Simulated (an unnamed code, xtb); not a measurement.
# Redistribution: BH(CH3)2 + C3H10BN → B(CH3)2(NH2) + C3H9B

Species: BH(CH3)2, singlet; C3H10BN `CC(C)BN`, singlet; B(CH3)2(NH2), singlet; C3H9B `BC(C)C`, singlet. The partners trade H for NH2; both sit on B, so the bond types are kept.

Shapes, held fixed at every level: PBE0-D4/def2-TZVP. Flexible molecules stand in one conformer, not always the lowest. Programs: unnamed code, xtb 6.7.1, xtb 6.7.1 later snapshot. The zero-point and thermal change to 298 K, harmonic and unscaled (PBE0-D4/def2-TZVP), is -1.7 kJ/mol.

| level | kind | ΔH(298 K) (kJ/mol) | less CCSD(T)/CBS estimate |
| --- | --- | --- | --- |
| GFN2-xTB | semi-empirical | +7.4 | +0.4 |
| B3LYP-D4/def2-TZVPP | global hybrid | +8.4 | +1.4 |
| PBE0-D4/def2-TZVPP | global hybrid | +8.3 | +1.3 |
| wB97M-V/def2-TZVPP | range-separated hybrid | +7.6 | +0.6 |
| wB97X-V/def2-TZVPP | range-separated hybrid | +7.4 | +0.4 |
| MP2/def2-TZVPP | perturbation theory | +7.4 | +0.4 |
| CCSD/def2-TZVPP | coupled cluster or CI | +7.0 | 0.0 |
| CCSD(T)/CBS estimate | coupled cluster or CI | +7.0 | 0.0 |

The highest level, CCSD(T)/CBS estimate, gives ΔH(298 K) = +7.0 kJ/mol; the levels span +7.0 to +8.4. The column of differences is taken from that level and isn't an error. No measured value is set beside it here. The CBS estimate extrapolates MP2 from def2-TZVPP and def2-QZVPP and adds CCSD(T) − MP2 in the triple-zeta set, cores frozen.

The unnamed code was a development build.
